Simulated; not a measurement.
Reactions of C2H7Ga, SMILES `[CH3][GaH][CH3]`.

Isolated molecules relaxed with PBE0-D4/def2-TZVP; ΔE leaves out vibrations. CCSD(T)/CBS is the MP2 limit (def2-TZVPP, def2-QZVPP) plus CCSD(T) − MP2 in def2-TZVPP, frozen cores. This one scheme is used for every species. DFT in def2-TZVPP. def2 core potentials past Kr. For Br, Ga, Ge, Se, Sn outer-core shells are correlated without core-valence functions, which leaves a few kJ/mol of doubt a bond. Scalar relativity is left out up to krypton. Each species was taken in one conformer, which may not be the lowest. Close contacts that the SMILES don't draw, and that count in the energies: S···Ga 2.67 Å in `[CH3][GaH][CH2]S`; S···Ga 2.84 Å in `[CH3][GaH][SiH2]S`.

```tsv
reaction	CCSD(T)/CBS(def2) (kJ/mol)
`[CH3][GaH][CH3]` + `[F][Sn]([F])([Cl])[Cl]` → `[CH3][GaH][Cl]` + `[CH3][Sn]([F])([F])[Cl]`	-85
`[CH3][GaH][CH3]` + `FCO[SiH3]` → `[CH3][GaH][CH2]F` + `CO[SiH3]`	?
`[CH3][GaH][CH3]` + CH₃SH → `[CH3][GaH][CH2]S` + CH₄	-19
`[CH3][GaH][CH3]` + `[SiH3]S` → `[CH3][GaH][SiH2]S` + CH₄	-30
`[CH3][GaH][CH3]` + `O=CSS` → `[CH3][GaH][S]S` + acetaldehyde	-93
`[CH3][GaH][CH3]` + `C[Se]CO` → `[CH3][GaH][CH2]O` + dimethyl selenide	?
`[CH3][GaH][CH3]` + `[OH][Ge][Br]` → `[CH3][Ga]([CH3])[OH]` + `[GeH][Br]`	32
`[CH3][GaH][CH3]` + `N=C[SeH]` → `C/N=C/[SeH]` + `[CH3][GaH2]`	54
`[CH3][GaH][CH3]` + `CN(C)N[SiH3]` → `CN(C)[NH][Ga]([CH3])[CH3]` + SiH₄	-34
`[CH3][GaH][CH3]` + `[CH3][GeH2][C]#N` → `[CH3][GaH][GeH2][C]#N` + ethane	?
```

Problem. Fill in the missing values. (Best estimate.)

Solution. The calculation gave: `[CH3][GaH][CH3]` + `FCO[SiH3]` → `[CH3][GaH][CH2]F` + `CO[SiH3]`: +64.6 kJ/mol; `[CH3][GaH][CH3]` + `C[Se]CO` → `[CH3][GaH][CH2]O` + dimethyl selenide: +37.2 kJ/mol; `[CH3][GaH][CH3]` + `[CH3][GeH2][C]#N` → `[CH3][GaH][GeH2][C]#N` + ethane: -16.0 kJ/mol.

Largest T1 diagnostic: 0.017, for `O=CSS`.

Wall times of runs on species here (3 to 20 atoms): PBE0-D4/def2-TZVPP single point (30 runs), 0.25 to 4.7 s each on 2 to 4 threads, plus one NVIDIA H100 GPU for 2 of the runs; PBE0-D4/def2-TZVP vibrational analysis (22 runs), 1.7 s to 4.5 min each on 2 to 4 threads. They ran on various AMD EPYC, Arm Neoverse and Intel Xeon processors (where recorded). Some hosts and some GPUs were shared, so the times are rough. The program was a development build.
